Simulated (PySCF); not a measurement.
Species: `CC(=O)/C=C/[Si@H]1OCCS1`. The columns A, B, C and D hold Mulliken, IAO, Hirshfeld and ESP-fitted charges (e) of one PBE0/pcSseg-1 density (PySCF), in a shuffled order. Coordinates in Å (GFN2-xTB); the density's dipole moment is (-1.95, 2.02, 2.71) D.

```json
{"atom": "C1", "x": "3.491", "y": "0.895", "z": "0.728", "A": "-0.264", "B": "-0.637", "C": "-0.478", "D": "-0.123"}
{"atom": "C2", "x": "2.876", "y": "-0.126", "z": "-0.195", "A": "+0.212", "B": "+0.793", "C": "+0.380", "D": "+0.162"}
{"atom": "O3", "x": "3.518", "y": "-0.756", "z": "-1.003", "A": "-0.353", "B": "-0.526", "C": "-0.411", "D": "-0.230"}
{"atom": "C4", "x": "1.413", "y": "-0.293", "z": "-0.029", "A": "-0.224", "B": "-0.356", "C": "-0.180", "D": "-0.048"}
{"atom": "C5", "x": "0.703", "y": "-1.091", "z": "-0.829", "A": "-0.328", "B": "-0.356", "C": "-0.402", "D": "-0.118"}
{"atom": "Si6", "x": "-1.147", "y": "-1.364", "z": "-0.732", "A": "+0.972", "B": "+0.834", "C": "+1.062", "D": "+0.399"}
{"atom": "O7", "x": "-1.706", "y": "-0.664", "z": "0.630", "A": "-0.623", "B": "-0.430", "C": "-0.644", "D": "-0.227"}
{"atom": "C8", "x": "-2.869", "y": "0.110", "z": "0.527", "A": "+0.088", "B": "-0.061", "C": "-0.049", "D": "+0.006"}
{"atom": "C9", "x": "-2.853", "y": "0.908", "z": "-0.769", "A": "-0.358", "B": "-0.218", "C": "-0.348", "D": "-0.074"}
{"atom": "S10", "x": "-2.309", "y": "-0.192", "z": "-2.121", "A": "-0.297", "B": "-0.340", "C": "-0.218", "D": "-0.115"}
{"atom": "H11", "x": "3.318", "y": "0.600", "z": "1.761", "A": "+0.141", "B": "+0.165", "C": "+0.163", "D": "+0.056"}
{"atom": "H12", "x": "3.018", "y": "1.863", "z": "0.569", "A": "+0.140", "B": "+0.168", "C": "+0.162", "D": "+0.055"}
{"atom": "H13", "x": "4.559", "y": "0.976", "z": "0.544", "A": "+0.140", "B": "+0.171", "C": "+0.167", "D": "+0.052"}
{"atom": "H14", "x": "0.943", "y": "0.259", "z": "0.772", "A": "+0.106", "B": "+0.194", "C": "+0.150", "D": "+0.045"}
{"atom": "H15", "x": "1.243", "y": "-1.613", "z": "-1.607", "A": "+0.144", "B": "+0.198", "C": "+0.176", "D": "+0.047"}
{"atom": "H16", "x": "-1.571", "y": "-2.751", "z": "-0.844", "A": "-0.076", "B": "-0.137", "C": "-0.140", "D": "-0.074"}
{"atom": "H17", "x": "-2.905", "y": "0.779", "z": "1.392", "A": "+0.129", "B": "+0.126", "C": "+0.155", "D": "+0.051"}
{"atom": "H18", "x": "-3.743", "y": "-0.549", "z": "0.549", "A": "+0.121", "B": "+0.100", "C": "+0.134", "D": "+0.040"}
{"atom": "H19", "x": "-2.144", "y": "1.734", "z": "-0.711", "A": "+0.163", "B": "+0.142", "C": "+0.153", "D": "+0.041"}
{"atom": "H20", "x": "-3.839", "y": "1.288", "z": "-1.020", "A": "+0.167", "B": "+0.173", "C": "+0.169", "D": "+0.055"}
```

**Question.** Which column most likely holds the ESP-fitted charges?

**Answer.** B. Σ q r misses the density's dipole by 0.07 D (B), 1.14 D (A), 1.74 D (D), 1.81 D (C). Charges fitted to the outside potential are the only set here that is tied to the molecule's multipoles.

**Question.** And the Hirshfeld charges?

**Answer.** D. The mean sizes are 0.101 e (D), 0.252 e (A), 0.287 e (C), 0.306 e (B), and Hirshfeld charges are commonly the smallest of these schemes.

As computed, A = Mulliken, B = ESP-fitted, C = IAO, D = Hirshfeld. Hydrogens on carbon: Mulliken +0.11 to +0.17, ESP-fitted +0.10 to +0.20, IAO +0.13 to +0.18, Hirshfeld +0.04 to +0.06 e.

The Mulliken scheme counts on each atom the diagonal of the density matrix times the overlap matrix over that atom's basis functions. The IAO scheme counts the electrons in orthogonalised intrinsic atomic orbitals, a minimal basis polarised so that it spans the occupied orbitals exactly.

Isolated species at its GFN2-xTB geometry (one conformer only).

The PBE0/pcSseg-1 NMR shielding run behind this (20 atoms in its input) needed 1.9 min of wall time on one thread of Arm Neoverse N1, with a peak memory of 1.1 GiB. The host was shared with other jobs.
